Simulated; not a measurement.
This geometry of CH₂FOSi (6 atoms, charge 0, multiplicity 2) is a first-order saddle point.

Computed with UKS PBE0-D4/6-31G* in the program.

```xyz
6
Properties=species:S:1:pos:R:3
C -0.804 0.980 -0.571
Si -0.097 -0.430 -0.096
O 1.197 -0.653 0.879
F -0.546 -1.898 -0.512
H -1.337 1.842 -0.923
H 1.586 0.160 1.223
```

Problem. Which two structures does it join? (They come from a converged band through this point; their orientation in space is the band's.)

Solution. No bond is made or broken. The dihedral C1–Si2–O3–H6 goes from 16 to -14°. The two ends are copies of one structure, up to a mirror image or an exchange of like atoms.

First end point:

```xyz
6
Properties=species:S:1:pos:R:3
C -0.567 0.985 -0.839
Si -0.184 -0.418 -0.007
O 1.079 -0.654 1.006
F -0.609 -1.887 -0.449
H -1.223 1.817 -1.029
H 1.502 0.156 1.317
```

Last end point:

```xyz
6
Properties=species:S:1:pos:R:3
C -1.009 0.947 -0.277
Si -0.037 -0.411 -0.199
O 1.294 -0.634 0.726
F -0.494 -1.885 -0.588
H -1.409 1.811 -0.779
H 1.654 0.172 1.117
```

Problem. How far does it lie above each of them?

Solution. 0.2 kcal/mol above the first and 0.2 kcal/mol above the second. This is the barrier of this one path; another mechanism may lie lower.

Time of the run: 54 s on 1 CPU thread of a shared host.
